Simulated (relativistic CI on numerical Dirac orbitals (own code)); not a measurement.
Slater and spin-orbit integrals, Pa³⁶⁺

These numbers are calculated, not measured: Dirac-Coulomb-Breit CI, KLI orbitals optimised for each configuration, model QED, unscaled Slater integrals (own radial code, finite nucleus).

Slater integrals F^k, G^k are unscaled and averaged over j, outside the closed core [Ar] 3d10; ζ comes from projecting the Hamiltonian with its Breit term on Σ l·s of the shell.

- 4s²4p⁶4d¹⁰4f⁹: F^2(4f,4f) = 320580, F^4(4f,4f) = 209000, F^6(4f,4f) = 152850, ζ(4f) = 27073 cm⁻¹; <r>(4f) = 0.3273, <r^2>(4f) = 0.1227 (bohr units).
- 4s²4p⁶4d⁹4f¹⁰: ζ(4d) = 142920, F^2(4f,4f) = 320110, F^4(4f,4f) = 208680, F^6(4f,4f) = 152610, F^2(4d,4f) = 291340, F^4(4d,4f) = 189370, G^1(4d,4f) = 306450, G^3(4d,4f) = 208560, G^5(4d,4f) = 152380, ζ(4f) = 26882 cm⁻¹; <r>(4d) = 0.3441, <r^2>(4d) = 0.1356, <r>(4f) = 0.3277, <r^2>(4f) = 0.123 (bohr units).
- 4s²4p⁶4d¹⁰4f⁷5s²: F^2(4f,4f) = 325780, F^4(4f,4f) = 212620, F^6(4f,4f) = 155570, ζ(4f) = 28038 cm⁻¹; <r>(4f) = 0.3229, <r^2>(4f) = 0.1193 (bohr units).

Averages of the first 7 configurations, taken without configuration mixing, which lowers the lowest level and can move excited configurations by several eV; other configurations of the list can lie among them:

| Configuration | Parity | States | Average energy above the lowest level (eV) |
| --- | --- | --- | --- |
| 4s²4p⁶4d¹⁰4f⁹ | odd | 2002 | 37.9 |
| 4s²4p⁶4d⁹4f¹⁰ | even | 10010 | 389.6 |
| 4s²4p⁶4d¹⁰4f⁷5s² | odd | 3432 | 536.5 |
| 4s²4p⁵4d¹⁰4f¹⁰ | odd | 6006 | 753.4 |
| 4s4p⁶4d¹⁰4f¹⁰ | even | 2002 | 1071.0 |
| 4p⁶4d¹⁰4f¹¹ | odd | 364 | 2107.5 |
| 4p⁶4d¹⁰4f¹⁰5s | even | 2002 | 2351.8 |

Cost: the calculation behind this needed 0.91 s on one thread (processor not recorded).
